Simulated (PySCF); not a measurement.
## Computed properties of C3H9FSi2, SMILES C(=C(/C[SiH3])[SiH3])/F

C3H9FSi2, SMILES F/C=C(/[SiH3])C[SiH3]. Geometry: B3LYP-D3(BJ)/def2-SVP. The structure was generated by enumeration; whether it is a known compound was not checked. One conformer was computed; it need not be the lowest. All values are computed for the isolated molecule unless a solvent is named; none is compared with measurement here.

**Structure.** All 39 harmonic modes at B3LYP-D3(BJ)/def2-SVP (PySCF) are real, so it is a minimum. With heavy atoms numbered as in [F:1]/[CH:2]=[C:3](/[SiH3:4])[CH2:5][SiH3:6], the shortest bond between them is C2–C3 at 1.339 Å and the longest C5–Si6 at 1.903 Å.

**Vibrations.** The strongest infrared lines (harmonic, unscaled, degenerate partners summed) lie at 923 cm⁻¹ (312 km/mol, H 91 %, Si 9 %), 2227 cm⁻¹ (150 km/mol, H 97 %), 944 cm⁻¹ (131 km/mol, H 91 %). The softest mode is at 54 cm⁻¹ and the zero-point energy is 64.6 kcal/mol.

**Electronic structure.** ωB97X/def2-TZVP (PySCF) places the frontier levels at -9.51 and 1.91 eV, a gap of 11.42 eV, and gives a dipole moment of 0.82 D and a mean polarisability of 89.2 bohr³. PBE/def2-TZVP (PySCF) at the same geometry gives -6.09 and -1.23 eV, so its gap is 6.56 eV narrower. An orbital gap is neither the optical nor the fundamental gap.

**Excitations.** TDA-ωB97X/def2-SVPD (PySCF) has S1 at 6.95 eV (178 nm, f = 0.003, weak); the most intense of the 6 singlets computed lies at 7.13 eV (f = 0.41). T1 (TDA) is at 4.17 eV, 2.78 eV under S1. TDA-PBE/def2-SVPD (PySCF) puts S1 at 5.60 eV. No vertical singlet excitation falls in the visible range (under 3.1 eV).

**NMR.** GIAO shifts at KT2/pcSseg-1 (PySCF) (non-relativistic, atoms alike by connectivity averaged): ¹³C from 12.8 to 153.7 ppm against TMS; ¹H from 2.3 to 6.9 ppm against TMS; ²⁹Si from -72.7 to -69.6 ppm against TMS; ¹⁹F at -108.1 ppm against CFCl3.

**Solvation.** SMD-ωB97X/6-31G* (PySCF) gives 3.1 kcal/mol in water, -2.2 kcal/mol in dichloromethane, -2.0 kcal/mol in diethylether (1 M in both phases, gas-phase geometry).
